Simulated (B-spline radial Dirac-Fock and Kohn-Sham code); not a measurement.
Model: relaxed Dirac-Fock hole states (ΔSCF) with Breit and QED corrections and a finite nucleus. Program: a radial B-spline solver. Free neutral atoms.

Q: Order these X-ray lines by photon energy, lowest first.
A. Ga Lβ6
B. Ir Mα2
C. Rb Lβ4
D. Lu Mα2
E. W Mζ2
F. Po Mβ

A: A (1113.8 eV), E (1373.2 eV), D (1583.0 eV), C (1820.4 eV), B (1979.6 eV), F (2612.1 eV).

Values without a named source are computed, but for edge energies of neutral atoms, which are taken from tables.
